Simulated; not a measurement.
All-electron atom: the actinium ion Ac+ in [Rn] 7s2 (the NIST ground configuration). Method: scalar-relativistic Kohn-Sham, PBE, spin-polarised, spherical densities, finite nucleus; Fermi nuclear charge, rms radius 5.7211 fm; computed with a radial shooting solver on a logarithmic mesh with Libxc functionals.

X-ray form factor f0, the Fourier transform of the density (f0(0) = 88):

sin(theta)/lambda (1/angstrom),f0 (electrons)
0.05,86.486
0.1,82.869
0.15,78.606
0.2,74.353
0.25,70.255
0.3,66.385
0.4,59.499
0.5,53.636
0.6,48.532
0.8,40.179
1,33.851
1.25,27.734
1.5,22.938
2,16.784

Timing: the calculation behind this took 0.28 s of wall time on one thread (processor not recorded).
